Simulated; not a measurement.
Reactions of H8OSSi3 (`O[SiH2]S[SiH2][SiH3]`).

Gas-phase electronic energies from the program, PBE0-D4/def2-TZVP geometries. CCSD(T)/CBS is the MP2 limit (def2-TZVPP, def2-QZVPP) plus CCSD(T) − MP2 in def2-TZVPP, frozen cores. This one scheme is used for every species. One conformer a species, not always the lowest.

```
                                                                       reaction  CCSD(T)/CBS(def2) (eV)
              `O[SiH2]S[SiH2][SiH3]` + `OBCl` → `[SiH3][SiH2]OBCl` + `O[SiH2]S`                       ?
`O[SiH2]S[SiH2][SiH3]` + `N[SiH](O)Cl` → `O[SiH2]N[SiH](O)Cl` + `[SiH3][SiH2]S`                       ?
`O[SiH2]S[SiH2][SiH3]` + `CO[SiH](O)O` → `CO[SiH](O)O[SiH2]O` + `[SiH3][SiH2]S`                   -0.60
        `O[SiH2]S[SiH2][SiH3]` + `N=C(O)F` → `N=C(F)O[SiH3]` + `O[SiH2]S[SiH3]`                   -0.66
          `O[SiH2]S[SiH2][SiH3]` + `BNC=C` → `BN(C=C)[SiH2][SiH3]` + `O[SiH2]S`                    0.33
  `O[SiH2]S[SiH2][SiH3]` + `C=C[SiH2]N` → `C=C[SiH2]N[SiH2]O` + `[SiH3][SiH2]S`                   -0.02
                `O[SiH2]S[SiH2][SiH3]` + `CSS` → `CSS[SiH2][SiH3]` + `O[SiH2]S`                    0.00
```

Fill in the missing values. (An estimate is asked.)

The program gave: `O[SiH2]S[SiH2][SiH3]` + `OBCl` → `[SiH3][SiH2]OBCl` + `O[SiH2]S`: -0.14 eV; `O[SiH2]S[SiH2][SiH3]` + `N[SiH](O)Cl` → `O[SiH2]N[SiH](O)Cl` + `[SiH3][SiH2]S`: +0.03 eV.

Largest T1 diagnostic: 0.014, for `BN(C=C)[SiH2][SiH3]`.

Wall-clock times of runs on species here (5 to 16 atoms): PBE0-D4/def2-TZVPP single point (18 runs), 0.95 to 12 s each on 2 to 4 threads, plus one NVIDIA H100 GPU for 4 of the runs; CCSD(T)/def2-QZVPP single point, 4.8 min on 2 threads. They ran on various AMD EPYC, Arm Neoverse and Intel Xeon processors (where recorded). Some hosts and some GPUs were shared, and the program was a development build.
